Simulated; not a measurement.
Geometry (Å), basis cc-pVTZ:
```xyz
10

C     -1.86884     0.03602     0.33033
C     -0.69570     0.36986    -0.58504
C      0.70567    -0.06625    -0.03822
O      0.78983    -0.22185     1.20217
O      1.59819    -0.18372    -0.90785
H     -1.67178     0.41629     1.33310
H     -1.99436    -1.04646     0.42292
H     -2.81462     0.45552    -0.03589
H     -0.82553    -0.07338    -1.57635
H     -0.64462     1.45482    -0.74078
```

Output of a run of the program:

```
Functional definition: PBE
integrals: 0.43 GiB planned
1276 factors; integrals over basis functions are off by at most 1.1e-3 eV
mean field: 1.33 GiB planned
mean field evaluation 1: about -7275.1884 eV, gradient 5.9e1 eV
mean field evaluation 2: about -7275.1831 eV, gradient 5.9e1 eV
mean field evaluation 4: about -7281.8514 eV, gradient 1.6e1 eV
mean field evaluation 8: about -7282.2828 eV, gradient 2.9e-1 eV
mean field evaluation 16: about -7282.2822 eV, gradient 1.2e-4 eV
mean field -7282.28219604 eV, -267.6189345962 hartree, gradient 2.4e-6 eV, S^2 0.000000; 1 other end points of the search recorded, 0 dependent functions left out
5 core orbitals not correlated
reference -7246.61574658 eV, -266.3082167543 hartree; 15, 15 occupied and 200, 200 virtual orbitals, 1276 factors
Total energy: -7288.75297879 eV, -267.8567314763 hartree
```

### Question
Write an input that produces this run.

### Answer
Several could match; the one computed here: 
Input:
```yaml
crystal:
  periodic: [false, false, false]
  atoms:
    - {symbol: C, position_ang: [-1.86884430, 0.03601562, 0.33033125]}
    - {symbol: C, position_ang: [-0.69569874, 0.36985567, -0.58504411]}
    - {symbol: C, position_ang: [0.70566719, -0.06624975, -0.03822187]}
    - {symbol: O, position_ang: [0.78982730, -0.22184777, 1.20217390]}
    - {symbol: O, position_ang: [1.59819167, -0.18371631, -0.90784672]}
    - {symbol: H, position_ang: [-1.67177969, 0.41628899, 1.33309649]}
    - {symbol: H, position_ang: [-1.99435528, -1.04646443, 0.42292076]}
    - {symbol: H, position_ang: [-2.81461701, 0.45552195, -0.03589012]}
    - {symbol: H, position_ang: [-0.82552816, -0.07338051, -1.57635167]}
    - {symbol: H, position_ang: [-0.64461641, 1.45481739, -0.74078449]}
basis:
  gaussian:
    orbitals: cc-pVTZ
hamiltonian:
  xc: pbe
total_charge: -1
magnetization: {spin_polarized: false}
correlation: {method: rpa, electrons: outside_noble_gas}
```
